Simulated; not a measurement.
The numbers below are computed, except where a source is named.
All-electron atom: Sc4+ in [Ne] 3s2 3p4.75 3d0.25 (fractional occupations, a model configuration).

Level of theory: non-relativistic Kohn-Sham, BLYP, spin-polarised, spherical densities, point nucleus; open shells are filled with parallel spins first (a radial shooting solver on a logarithmic mesh with Libxc functionals).

Energy parts (eV):
part                      energy
total                 -20572.198
kinetic                20555.448
electron-nucleus      -47776.595
Hartree                 7666.298
exchange-correlation   -1017.350

Orbitals (lengths in bohr, moments of r in powers of bohr):
[
 {"orbital": "1s up", "occ.": "1", "eigenvalue (eV)": "-4430.789", "<r>": "0.07360"},
 {"orbital": "1s down", "occ.": "1", "eigenvalue (eV)": "-4430.333", "<r>": "0.07359"},
 {"orbital": "2s up", "occ.": "1", "eigenvalue (eV)": "-526.3992", "<r>": "0.3459"},
 {"orbital": "2s down", "occ.": "1", "eigenvalue (eV)": "-525.9282", "<r>": "0.3458"},
 {"orbital": "2p up", "occ.": "3", "eigenvalue (eV)": "-445.0364", "<r>": "0.3082"},
 {"orbital": "2p down", "occ.": "3", "eigenvalue (eV)": "-444.4143", "<r>": "0.3081"},
 {"orbital": "3s up", "occ.": "1", "eigenvalue (eV)": "-105.9960", "<r>": "1.036"},
 {"orbital": "3s down", "occ.": "1", "eigenvalue (eV)": "-103.6487", "<r>": "1.039"},
 {"orbital": "3p up", "occ.": "3", "eigenvalue (eV)": "-84.3952", "<r>": "1.088"},
 {"orbital": "3p down", "occ.": "1.75", "eigenvalue (eV)": "-82.1428", "<r>": "1.094"},
 {"orbital": "3d up", "occ.": "0.25", "eigenvalue (eV)": "-51.2027", "<r>": "1.210"},
 {"orbital": "3d down", "occ.": "0", "eigenvalue (eV)": "-49.2779", "<r>": "1.229"}
]

The highest occupied level is 3d up at -51.203 eV. Spin moment in Bohr magnetons: 1.5. The electron density at the nucleus is 6195 e/bohr^3. Summed over all electrons, <r^2> = 10.48 bohr^2, which gives a Langevin (diamagnetic) susceptibility term of -8.3 x 10^-6 cm^3/mol. Virial ratio -V/T = 2.00081. The spin density at the nucleus is -0.1079 e/bohr^3 (1s -0.3516, 2s 0.0425, 3s 0.2011), a Fermi contact field of -5.66 T.

The calculation behind this needed 0.16 s on one thread (processor not recorded).
